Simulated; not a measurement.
A geometry optimisation was started from the structure below. C2H9FSi2 (intended: SMILES FC[SiH2]C[SiH3]), torsions set: F1-C2-Si3-C4 = 0 deg, C2-Si3-C4-Si5 = 60 deg, Si3-C4-Si5-H12 = 0 deg.

```xyz
14

F      0.1567    -1.5187     1.3172
C      0.5015    -1.8703     0.0265
Si    -0.0843    -0.5497    -1.1584
C     -0.9485     0.8264    -0.2335
Si     0.2180     1.6092     0.9982
H      0.0295    -2.8401    -0.2319
H      1.6039    -1.9676    -0.0478
H      1.0800     0.0078    -1.8619
H     -1.0039    -1.1407    -2.1419
H     -1.2986     1.5945    -0.9532
H     -1.8206     0.4074     0.3090
H      1.5269     0.9426     0.9292
H     -0.3352     1.4598     2.3521
H      0.3746     3.0394     0.6963
```
Charge 0, spin multiplicity 1.

Level of theory: PBE/def2-TZVP, restricted.

After 34 energy evaluations the energy has fallen by 5.35 kcal/mol and the intended bonds are there. The end point (C1): minimum. The set torsions now read 57, 72, 65°.

Final geometry:
```xyz
14

F     -1.0299    -2.3234     0.8228
C      0.1971    -2.0322     0.1795
Si    -0.0655    -0.6384    -1.0953
C     -0.7783     0.8903    -0.2605
Si     0.4229     1.8401     0.8377
H      0.5564    -2.9583    -0.2994
H      0.9246    -1.7489     0.9585
H      1.2702    -0.3467    -1.7128
H     -0.9856    -1.1395    -2.1648
H     -1.1593     1.5763    -1.0345
H     -1.6462     0.5718     0.3402
H      1.5241     2.4241     0.0099
H      1.0385     0.9323     1.8571
H     -0.2691     2.9523     1.5616
```

On the way the run lingered on a plateau 2.21 kcal/mol above its end. Bonds are judged by distance (1.2 times the sum of covalent radii, 1.32 for bridging hydrogen, 1.5 where pieces are held stiffly; atoms across a flat four-ring of two O, N, S or halogen bridges, and doubly bridged s-block atoms, are not joined).
